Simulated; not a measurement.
The input (input.yaml):

```yaml
crystal:
  periodic: [false, false, false]
  atoms:
    - { symbol: Sn, position_ang: [0.000383, 0.0, -0.065797] }
    - { symbol: Cl, position_ang: [8.0e-06, -1.2e-05, 2.407143] }
    - { symbol: H, position_ang: [1.651569, -2.5e-05, -0.574176] }
    - { symbol: H, position_ang: [-0.825074, 1.429885, -0.574663] }
    - { symbol: H, position_ang: [-0.825124, -1.429848, -0.574684] }
    - { symbol: Si, position_ang: [-9.0e-06, -5.0e-06, 5.183734] }
    - { symbol: H, position_ang: [-0.773213, -1.204302, 5.647535] }
    - { symbol: H, position_ang: [1.429585, -0.06748, 5.647406] }
    - { symbol: H, position_ang: [-0.656325, 1.271788, 5.647501] }
magnetization:
  spin_polarized: true
  initial_magnetization: 1
basis:
  gaussian: { orbitals: def2-SVP }
hamiltonian:
  xc: pbe
  dispersion: d4
md:
  timestep: 0.5
  n_steps: 200
  ensemble: nve
  temperature: 300.0
  initial_velocities: maxwell_boltzmann
  seed: 11075
```

Launched with:

```bash
$ dft run input.yaml --threads 4 --pin off --max-ram 5120MiB --backend cpu --events-out ev --progress --plain --runs-dir out
```

Hardware: 4 threads of Intel(R) Xeon(R) Platinum 8488C (Sapphire Rapids) (shared host).

Question: Roughly how long does this run take, and how much memory?

Answer: 2.8 min, with a peak of 0.19 GiB, for 201 ionic steps.
